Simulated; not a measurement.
Charge is removed step by step from the 3s down level of Ac64+, starting from [Ne] 3s(up 1, down 1) 3p6 3d7. Method: scalar-relativistic Kohn-Sham, PBE, spin-polarised, spherical densities, point nucleus; open shells are filled with parallel spins first (spin-orbit coupling, left out, can overturn this in heavy ions); computed with a radial shooting solver on a logarithmic mesh with Libxc functionals.

removed (e),E - E(0) (eV),eigenvalue (eV),E minus straight line (eV)
0,0.000,-8897.1,0.000
0.25,2227.4,-8934.2,-13.936
0.5,4464.1,-8971.3,-18.576
0.75,6710.1,-9008.3,-13.928
1,8965.3,-9045.3,0.000

Removing the whole electron costs 8965.3 eV by Delta-SCF, against 8897.1 eV from minus the eigenvalue at the starting occupation. Slater's transition state (half an electron removed) gives 8971.3 eV. Integrating minus the eigenvalue over the occupation (Janak's theorem) gives 8971.3 eV. In this scalar-relativistic scheme the density is built from large components alone, so the theorem holds only approximately. The mean slope of the eigenvalue, de/dn, is 148 eV per electron.

Cost: 5 timed runs behind this took 0.15 to 0.17 s of wall time each (median 0.15 s), on one thread (processor not recorded).
